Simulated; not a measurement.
Intended: HO (SMILES [OH-]), charge -1, singlet, geometry from GFN2-xTB (a gas-phase anion, which may not be bound at this level), HF/6-31G** run with an electronic-structure code.

The input:
Input:
```yaml
crystal:
  periodic: [true, true, true]
  atoms:
    - {symbol: O, position_ang: [-0.00000000, -0.00000000, -0.10875384]}
    - {symbol: H, position_ang: [0.00000000, 0.00000000, 0.87003075]}
basis:
  gaussian:
    orbitals: 6-31G__.json
hamiltonian:
  xc: hf
total_charge: -1
```
The basis file holds 6-31G** in the JSON format of the Basis Set Exchange.

The log (banner, timings and long lists left out):

```
Error: YAML parse error: error: line 2 column 3: crystal: missing field `lattice` (a structure is typed as `lattice` and `atoms`, a molecule's as `atoms` in Å alone, or read from a run's directory, `checkpoint`)
 --> <input>:2:3
  |
1 | crystal:
2 |   periodic: [true, true, true]
  |   ^ crystal: missing field `lattice` (a structure is typed as `lattice` and `atoms`, a molecule's as `atoms` in Å alone, or read from a run's directory, `checkpoint`)
3 |   atoms:
4 |     - {symbol: O, position_ang: [-0.00000000, -0.00000000, -0.10875…
  |
```

Diagnose this run.

periodic was left true beside a Gaussian basis. The program stops before any SCF cycle: `Error: YAML parse error: error: line 2 column 3: crystal: missing field 'lattice' (a structure is typed as 'lattice' and 'atoms', a molecule's as 'atoms' in Å alone, or read from a run's directory, 'checkpoint')`. Mend: periodic: [false, false, false].
```diff
 crystal:
-  periodic: [true, true, true]
+  periodic: [false, false, false]
   atoms:
```
The mended run converges to -75.33228 Eh.
